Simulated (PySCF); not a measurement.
PySCF job for Al2(mu-OMe)2(Cl)4 (C₂H₆Al₂Cl₄O₂), SMILES C[O][Al]([Cl])[Cl].C[O][Al]([Cl])[Cl] (of the two monomers; the molecule is their bridged dimer), neutral, multiplicity 1, ωB97X/def2-SVP. The structure is a stationary point at r2SCAN-D4/def2-SVP. The isomer is the one that the SMILES or the coordinates give; other isomers of the formula were not compared. One conformer was computed; it need not be the lowest.

```python
import numpy as np
from pyscf import gto, scf, dft, lo
from pyscf.data import radii
from pyscf.prop.polarizability import rks as pol

mol = gto.M(
    atom='''
    Al    0.00000001    0.00000000    1.39139617
    Al   -0.00000001   -0.00000000   -1.39139617
    O    -1.08687619    0.50874879   -0.00000000
    C    -2.17073070    1.45001065    0.00000000
    H    -2.09612093    2.08512102    0.89462395
    H    -3.12746928    0.90832138    0.00000000
    H    -2.09612093    2.08512101   -0.89462395
    Cl    0.60359648    1.70015950    2.47446649
    Cl   -0.60359648   -1.70015951    2.47446649
    O     1.08687619   -0.50874879    0.00000000
    C     2.17073070   -1.45001065   -0.00000000
    H     2.09612093   -2.08512102   -0.89462395
    H     2.09612093   -2.08512101    0.89462395
    H     3.12746928   -0.90832138   -0.00000000
    Cl    0.60359648    1.70015951   -2.47446649
    Cl   -0.60359648   -1.70015950   -2.47446649
    ''',
    basis='def2-SVP',
    charge=0,
    spin=0,
    symmetry=True,
    max_memory=1600,
    verbose=4,
)
mf = dft.RKS(mol, xc='wb97x').density_fit(auxbasis='def2-universal-jkfit')
mf.grids.level = 3
mf.conv_tol = 1e-10
mf.max_cycle = 100
mf.kernel()
mf.analyze()

dm = mf.make_rdm1()
dma, dmb = (dm[0], dm[1]) if dm.ndim == 3 else (dm / 2, dm / 2)
S, Zs, sl = mol.intor('int1e_ovlp'), mol.atom_charges(), mol.aoslice_by_atom()[:, 2:]
def atom_sum(d, blocks=sl):
    return np.array([d[p0:p1].sum() for p0, p1 in blocks])
pop = {'Mulliken': (atom_sum(np.diag(dma @ S)), atom_sum(np.diag(dmb @ S)))}
for name, c in (('lowdin', lo.orth_ao(mol, 'lowdin', pre_orth_ao=None)), ('meta_lowdin', lo.orth_ao(mol, 'meta_lowdin'))):
    c = S @ c
    pop[name] = (atom_sum(np.diag(c.T @ dma @ c)), atom_sum(np.diag(c.T @ dmb @ c)))
orbo = mf.mo_coeff[:, mf.mo_occ > 0]
c = S @ lo.vec_lowdin(lo.iao.iao(mol, orbo), S)
ref = lo.iao.reference_mol(mol).aoslice_by_atom()[:, 2:]
pop['IAO'] = (atom_sum(np.diag(c.T @ dma @ c), ref), atom_sum(np.diag(c.T @ dmb @ c), ref))
for name, (a, b) in pop.items():
    print(name, 'charges', (Zs - a - b).round(4), 'spin', (a - b).round(4))
PS, RS = (dma + dmb) @ S, (dma - dmb) @ S
mayer = np.array([[(PS[a:b, c:d] * PS[c:d, a:b].T + RS[a:b, c:d] * RS[c:d, a:b].T).sum() for c, d in sl] for a, b in sl])
c = S @ lo.orth_ao(mol, 'lowdin', pre_orth_ao=None)
wa, wb = c.T @ dma @ c, c.T @ dmb @ c
wiberg = np.array([[2 * (wa[a:b, e:f]**2 + wb[a:b, e:f]**2).sum() for e, f in sl] for a, b in sl])
for i in range(mol.natm):
    for j in range(i):
        if max(mayer[i, j], wiberg[i, j]) > 0.1:
            print(f'bond order {mol.atom_symbol(j)}{j + 1}-{mol.atom_symbol(i)}{i + 1}: Mayer {mayer[i, j]:.3f}, Wiberg (Lowdin) {wiberg[i, j]:.3f}')
# multipoles about the centre of nuclear charge
Zn = np.array([gto.charge(mol.atom_pure_symbol(i)) for i in range(mol.natm)])
O = Zn @ mol.atom_coords() / Zn.sum()
R = mol.atom_coords() - O
with mol.with_common_orig(O):
    r, rr = mol.intor('int1e_r'), mol.intor('int1e_rr').reshape(3, 3, mol.nao, mol.nao)
dip = (Zs @ R - np.einsum('xij,ij->x', r, dma + dmb)) * 2.541746473
q2 = np.einsum('a,ax,ay->xy', Zs, R, R) - np.einsum('xyij,ij->xy', rr, dma + dmb)
quad = (1.5 * q2 - 0.5 * np.trace(q2) * np.eye(3)) * 1.3450342
print('dipole / D', dip.round(4), 'traceless quadrupole (Buckingham) / D A', quad.round(4))
# charges fitted to the electrostatic potential on shells of 1.4 to 2.0 van der Waals radii
rv = radii.VDW[Zn]
leb = dft.LebedevGrid.MakeAngularGrid(50)[:, :3]
pts = np.vstack([p for s in (1.4, 1.6, 1.8, 2.0) for i in range(mol.natm) for p in [mol.atom_coord(i) + s * rv[i] * leb]
                 for p in [p[(np.linalg.norm(p[:, None] - mol.atom_coords(), axis=2) >= s * rv - 1e-6).all(1)]]])
A = 1 / np.linalg.norm(pts[:, None] - mol.atom_coords(), axis=2)
V = A @ Zs - np.hstack([np.einsum('gij,ij->g', mol.intor('int1e_grids', grids=p), dma + dmb) for p in np.array_split(pts, 40)])
n = mol.natm
esp = np.linalg.solve(np.block([[A.T @ A, np.ones((n, 1))], [np.ones((1, n)), np.zeros((1, 1))]]), np.r_[A.T @ V, mol.charge])[:n]
print('ESP charges', esp.round(4))
p = pol.Polarizability(mf)
p.max_cycle_cphf = 60
try:
    alpha = p.polarizability()
except RuntimeError as err:
    print('polarisability failed:', err)
```

Output:

```
PySCF version 2.14.0

[INPUT] verbose = 4
[INPUT] num. atoms = 16
[INPUT] num. electrons = 128
[INPUT] charge = 0
[INPUT] spin (= nelec alpha-beta = 2S) = 0
[INPUT] symmetry True subgroup None
[INPUT] Mole.unit = angstrom
[INPUT] Symbol           X                Y                Z      unit          X                Y                Z       unit  Magmom
[INPUT]  1 Al     0.000000010000   0.000000000000   1.391396170000 AA    0.000000018897   0.000000000000   2.629357692069 Bohr   0.0
[INPUT]  2 Al    -0.000000010000   0.000000000000  -1.391396170000 AA   -0.000000018897   0.000000000000  -2.629357692069 Bohr   0.0
[INPUT]  3 O     -1.086876190000   0.508748790000   0.000000000000 AA   -2.053898330411   0.961395879304   0.000000000000 Bohr   0.0
[INPUT]  4 C     -2.170730700000   1.450010650000   0.000000000000 AA   -4.102086513185   2.740123006203   0.000000000000 Bohr   0.0
[INPUT]  5 H     -2.096120930000   2.085121020000   0.894623950000 AA   -3.961094481669   3.940307664374   1.690594249977 Bohr   0.0
[INPUT]  6 H     -3.127469280000   0.908321380000   0.000000000000 AA   -5.910060402191   1.716478641287   0.000000000000 Bohr   0.0
[INPUT]  7 H     -2.096120930000   2.085121010000  -0.894623950000 AA   -3.961094481669   3.940307645476  -1.690594249977 Bohr   0.0
[INPUT]  8 Cl     0.603596480000   1.700159500000   2.474466490000 AA    1.140632036952   3.212835823077   4.676063970514 Bohr   0.0
[INPUT]  9 Cl    -0.603596480000  -1.700159510000   2.474466490000 AA   -1.140632036952  -3.212835841975   4.676063970514 Bohr   0.0
[INPUT] 10 O      1.086876190000  -0.508748790000   0.000000000000 AA    2.053898330411  -0.961395879304   0.000000000000 Bohr   0.0
[INPUT] 11 C      2.170730700000  -1.450010650000   0.000000000000 AA    4.102086513185  -2.740123006203   0.000000000000 Bohr   0.0
[INPUT] 12 H      2.096120930000  -2.085121020000  -0.894623950000 AA    3.961094481669  -3.940307664374  -1.690594249977 Bohr   0.0
[...]
MO #164 (Ag #48), energy= 1.83236317377234 occ= 0
MO #165 (Au #37), energy= 1.84004413023276 occ= 0
MO #166 (Bg #35), energy= 1.85027090158343 occ= 0
MO #167 (Bu #47), energy= 1.87680716764503 occ= 0
MO #168 (Ag #49), energy= 1.90467295681733 occ= 0
MO #169 (Bu #48), energy= 1.99742178401143 occ= 0
MO #170 (Ag #50), energy= 2.04447801523998 occ= 0
MO #171 (Au #38), energy= 2.07074811835851 occ= 0
MO #172 (Bg #36), energy= 2.11473043859956 occ= 0
MO #173 (Bu #49), energy= 2.22987197822677 occ= 0
MO #174 (Ag #51), energy= 2.24966207664145 occ= 0
MO #175 (Ag #52), energy= 2.39779825789544 occ= 0
MO #176 (Bu #50), energy= 2.40136197776666 occ= 0
MO #177 (Au #39), energy= 2.42062081807081 occ= 0
MO #178 (Bg #37), energy= 2.42641355137785 occ= 0
MO #179 (Bu #51), energy= 2.72945951548151 occ= 0
MO #180 (Ag #53), energy= 2.73333188800898 occ= 0
MO #181 (Au #40), energy= 2.75764940407827 occ= 0
MO #182 (Bg #38), energy= 2.79110371615228 occ= 0
MO #183 (Ag #54), energy= 2.84971594551337 occ= 0
MO #184 (Bu #52), energy= 2.870088403306 occ= 0
MO #185 (Ag #55), energy= 2.9069078394195 occ= 0
MO #186 (Bu #53), energy= 2.94701532768671 occ= 0
MO #187 (Au #41), energy= 2.95387113699897 occ= 0
MO #188 (Bg #39), energy= 2.97425403381024 occ= 0
MO #189 (Bu #54), energy= 3.06463996462094 occ= 0
MO #190 (Ag #56), energy= 3.08190434610595 occ= 0
MO #191 (Bg #40), energy= 3.11692444586432 occ= 0
MO #192 (Au #42), energy= 3.15063256695181 occ= 0
MO #193 (Bu #55), energy= 3.33136007530791 occ= 0
MO #194 (Ag #57), energy= 3.40072646959293 occ= 0
 ** Mulliken pop on meta-lowdin orthogonal AOs  **
 ** Mulliken pop  **
pop of  0 Al 1s           1.99998
pop of  0 Al 2s           1.99962
pop of  0 Al 3s           0.65117
pop of  0 Al 4s           0.00906
pop of  0 Al 2px          1.99986
pop of  0 Al 2py          1.99984
pop of  0 Al 2pz          1.99983
pop of  0 Al 3px          0.39401
pop of  0 Al 3py          0.48652
pop of  0 Al 3pz          0.44748
pop of  0 Al 4px          0.00563
pop of  0 Al 4py          0.01405
pop of  0 Al 4pz          0.01018
pop of  0 Al 3dxy         0.00897
pop of  0 Al 3dyz         0.01353
pop of  0 Al 3dz^2        0.00654
pop of  0 Al 3dxz         0.00927
pop of  0 Al 3dx2-y2      0.01002
pop of  1 Al 1s           1.99998
pop of  1 Al 2s           1.99962
pop of  1 Al 3s           0.65117
pop of  1 Al 4s           0.00906
pop of  1 Al 2px          1.99986
pop of  1 Al 2py          1.99984
pop of  1 Al 2pz          1.99983
pop of  1 Al 3px          0.39401
pop of  1 Al 3py          0.48652
pop of  1 Al 3pz          0.44748
pop of  1 Al 4px          0.00563
pop of  1 Al 4py          0.01405
pop of  1 Al 4pz          0.01018
pop of  1 Al 3dxy         0.00897
pop of  1 Al 3dyz         0.01353
pop of  1 Al 3dz^2        0.00654
pop of  1 Al 3dxz         0.00927
pop of  1 Al 3dx2-y2      0.01002
pop of  2 O 1s            1.99994
pop of  2 O 2s            1.54829
pop of  2 O 3s            0.00334
pop of  2 O 2px           1.60255
pop of  2 O 2py           1.69496
pop of  2 O 2pz           1.73602
pop of  2 O 3px           0.00272
pop of  2 O 3py           0.00257
pop of  2 O 3pz           0.00171
pop of  2 O 3dxy          0.00091
pop of  2 O 3dyz          0.00013
pop of  2 O 3dz^2         0.00035
pop of  2 O 3dxz          0.00034
pop of  2 O 3dx2-y2       0.00027
pop of  3 C 1s            1.99988
pop of  3 C 2s            0.99966
pop of  3 C 3s            0.00433
pop of  3 C 2px           0.91128
pop of  3 C 2py           0.96334
pop of  3 C 2pz           1.15176
pop of  3 C 3px           0.00620
pop of  3 C 3py           0.00681
pop of  3 C 3pz           0.00401
pop of  3 C 3dxy          0.00281
pop of  3 C 3dyz          0.00175
pop of  3 C 3dz^2         0.00169
pop of  3 C 3dxz          0.00041
pop of  3 C 3dx2-y2       0.00144
pop of  4 H 1s            0.87317
pop of  4 H 2s            0.00926
pop of  4 H 2px           0.00009
pop of  4 H 2py           0.00063
pop of  4 H 2pz           0.00090
pop of  5 H 1s            0.87214
pop of  5 H 2s            0.00930
pop of  5 H 2px           0.00108
pop of  5 H 2py           0.00045
pop of  5 H 2pz           0.00004
pop of  6 H 1s            0.87317
pop of  6 H 2s            0.00926
pop of  6 H 2px           0.00009
pop of  6 H 2py           0.00063
pop of  6 H 2pz           0.00090
pop of  7 Cl 1s           2.00000
pop of  7 Cl 2s           1.99985
pop of  7 Cl 3s           1.81558
pop of  7 Cl 4s           0.00196
pop of  7 Cl 2px          1.99994
pop of  7 Cl 2py          1.99993
pop of  7 Cl 2pz          1.99993
pop of  7 Cl 3px          1.87910
pop of  7 Cl 3py          1.75611
pop of  7 Cl 3pz          1.85240
pop of  7 Cl 4px          0.00039
pop of  7 Cl 4py          0.00043
pop of  7 Cl 4pz          0.00037
pop of  7 Cl 3dxy         0.00209
pop of  7 Cl 3dyz         0.00403
pop of  7 Cl 3dz^2        0.00127
pop of  7 Cl 3dxz         0.00106
pop of  7 Cl 3dx2-y2      0.00250
pop of  8 Cl 1s           2.00000
pop of  8 Cl 2s           1.99985
pop of  8 Cl 3s           1.81558
pop of  8 Cl 4s           0.00196
pop of  8 Cl 2px          1.99994
pop of  8 Cl 2py          1.99993
pop of  8 Cl 2pz          1.99993
pop of  8 Cl 3px          1.87910
pop of  8 Cl 3py          1.75611
pop of  8 Cl 3pz          1.85240
pop of  8 Cl 4px          0.00039
pop of  8 Cl 4py          0.00043
pop of  8 Cl 4pz          0.00037
pop of  8 Cl 3dxy         0.00209
pop of  8 Cl 3dyz         0.00403
pop of  8 Cl 3dz^2        0.00127
pop of  8 Cl 3dxz         0.00106
pop of  8 Cl 3dx2-y2      0.00250
pop of  9 O 1s            1.99994
pop of  9 O 2s            1.54829
pop of  9 O 3s            0.00334
pop of  9 O 2px           1.60255
pop of  9 O 2py           1.69496
pop of  9 O 2pz           1.73602
pop of  9 O 3px           0.00272
pop of  9 O 3py           0.00257
pop of  9 O 3pz           0.00171
pop of  9 O 3dxy          0.00091
pop of  9 O 3dyz          0.00013
pop of  9 O 3dz^2         0.00035
pop of  9 O 3dxz          0.00034
pop of  9 O 3dx2-y2       0.00027
pop of  10 C 1s           1.99988
pop of  10 C 2s           0.99966
pop of  10 C 3s           0.00433
pop of  10 C 2px          0.91128
pop of  10 C 2py          0.96334
pop of  10 C 2pz          1.15176
pop of  10 C 3px          0.00620
pop of  10 C 3py          0.00681
pop of  10 C 3pz          0.00401
pop of  10 C 3dxy         0.00281
pop of  10 C 3dyz         0.00175
pop of  10 C 3dz^2        0.00169
pop of  10 C 3dxz         0.00041
pop of  10 C 3dx2-y2      0.00144
pop of  11 H 1s           0.87317
pop of  11 H 2s           0.00926
pop of  11 H 2px          0.00009
pop of  11 H 2py          0.00063
pop of  11 H 2pz          0.00090
pop of  12 H 1s           0.87317
pop of  12 H 2s           0.00926
pop of  12 H 2px          0.00009
pop of  12 H 2py          0.00063
pop of  12 H 2pz          0.00090
pop of  13 H 1s           0.87214
pop of  13 H 2s           0.00930
pop of  13 H 2px          0.00108
pop of  13 H 2py          0.00045
pop of  13 H 2pz          0.00004
pop of  14 Cl 1s          2.00000
pop of  14 Cl 2s          1.99985
pop of  14 Cl 3s          1.81558
pop of  14 Cl 4s          0.00196
pop of  14 Cl 2px         1.99994
pop of  14 Cl 2py         1.99993
pop of  14 Cl 2pz         1.99993
pop of  14 Cl 3px         1.87910
pop of  14 Cl 3py         1.75611
pop of  14 Cl 3pz         1.85240
pop of  14 Cl 4px         0.00039
pop of  14 Cl 4py         0.00043
pop of  14 Cl 4pz         0.00037
pop of  14 Cl 3dxy        0.00209
pop of  14 Cl 3dyz        0.00403
pop of  14 Cl 3dz^2       0.00127
pop of  14 Cl 3dxz        0.00106
pop of  14 Cl 3dx2-y2     0.00250
pop of  15 Cl 1s          2.00000
pop of  15 Cl 2s          1.99985
pop of  15 Cl 3s          1.81558
pop of  15 Cl 4s          0.00196
pop of  15 Cl 2px         1.99994
pop of  15 Cl 2py         1.99993
pop of  15 Cl 2pz         1.99993
pop of  15 Cl 3px         1.87910
pop of  15 Cl 3py         1.75611
pop of  15 Cl 3pz         1.85240
pop of  15 Cl 4px         0.00039
pop of  15 Cl 4py         0.00043
pop of  15 Cl 4pz         0.00037
pop of  15 Cl 3dxy        0.00209
pop of  15 Cl 3dyz        0.00403
pop of  15 Cl 3dz^2       0.00127
pop of  15 Cl 3dxz        0.00106
pop of  15 Cl 3dx2-y2     0.00250
 [note: PySCF takes these on meta-Lowdin orbitals]
 ** Mulliken atomic charges  **
charge of    0Al =      0.93442
charge of    1Al =      0.93442
charge of    2O =     -0.59410
charge of    3C =     -0.05536
charge of    4H =      0.11595
charge of    5H =      0.11699
charge of    6H =      0.11595
charge of    7Cl =     -0.31693
charge of    8Cl =     -0.31693
charge of    9O =     -0.59410
charge of   10C =     -0.05536
charge of   11H =      0.11595
charge of   12H =      0.11595
charge of   13H =      0.11699
charge of   14Cl =     -0.31693
charge of   15Cl =     -0.31693
Dipole moment(X, Y, Z, Debye): -0.00000,  0.00000, -0.00000
Mulliken charges [ 0.8579  0.8579 -0.6463  0.1654  0.0606  0.0702  0.0606 -0.2842 -0.2842
 -0.6463  0.1654  0.0606  0.0606  0.0702 -0.2842 -0.2842] spin [0. 0. 0. 0. 0. 0. 0. 0. 0. 0. 0. 0. 0. 0. 0. 0.]
lowdin charges [ 0.1192  0.1192 -0.1969  0.1066  0.0324  0.0335  0.0324 -0.0636 -0.0636
 -0.1969  0.1066  0.0324  0.0324  0.0335 -0.0636 -0.0636] spin [0. 0. 0. 0. 0. 0. 0. 0. 0. 0. 0. 0. 0. 0. 0. 0.]
meta_lowdin charges [ 0.9344  0.9344 -0.5941 -0.0554  0.116   0.117   0.116  -0.3169 -0.3169
 -0.5941 -0.0554  0.116   0.116   0.117  -0.3169 -0.3169] spin [0. 0. 0. 0. 0. 0. 0. 0. 0. 0. 0. 0. 0. 0. 0. 0.]
IAO charges [ 1.0681  1.0681 -0.6353 -0.1681  0.1514  0.1531  0.1514 -0.3602 -0.3602
 -0.6353 -0.1681  0.1514  0.1514  0.1531 -0.3602 -0.3602] spin [0. 0. 0. 0. 0. 0. 0. 0. 0. 0. 0. 0. 0. 0. 0. 0.]
bond order Al1-Al2: Mayer 0.032, Wiberg (Lowdin) 0.115
bond order Al1-O3: Mayer 0.573, Wiberg (Lowdin) 0.770
bond order Al2-O3: Mayer 0.573, Wiberg (Lowdin) 0.770
bond order O3-C4: Mayer 0.865, Wiberg (Lowdin) 1.078
bond order C4-H5: Mayer 0.974, Wiberg (Lowdin) 0.961
bond order C4-H6: Mayer 0.982, Wiberg (Lowdin) 0.970
bond order C4-H7: Mayer 0.974, Wiberg (Lowdin) 0.961
bond order Al1-Cl8: Mayer 1.130, Wiberg (Lowdin) 1.396
bond order Al1-Cl9: Mayer 1.130, Wiberg (Lowdin) 1.396
bond order Al1-O10: Mayer 0.573, Wiberg (Lowdin) 0.770
bond order Al2-O10: Mayer 0.573, Wiberg (Lowdin) 0.770
bond order O10-C11: Mayer 0.865, Wiberg (Lowdin) 1.078
bond order C11-H12: Mayer 0.974, Wiberg (Lowdin) 0.961
bond order C11-H13: Mayer 0.974, Wiberg (Lowdin) 0.961
bond order C11-H14: Mayer 0.982, Wiberg (Lowdin) 0.970
bond order Al2-Cl15: Mayer 1.130, Wiberg (Lowdin) 1.396
bond order Al2-Cl16: Mayer 1.130, Wiberg (Lowdin) 1.396
dipole / D [-0. -0.  0.] traceless quadrupole (Buckingham) / D A [[ 22.2338 -17.8617   0.    ]
 [-17.8617  -2.2649  -0.    ]
 [  0.      -0.     -19.969 ]]
ESP charges [ 0.4419  0.4419 -0.2058 -0.1481  0.117   0.1346  0.117  -0.2284 -0.2284
 -0.2058 -0.1481  0.117   0.117   0.1346 -0.2284 -0.2284]
Isotropic polarizability 91.8099008956
Polarizability anisotropy 12.7799281752
```

The calculation finished and met its thresholds.

Cost: roughly 100 core-seconds.
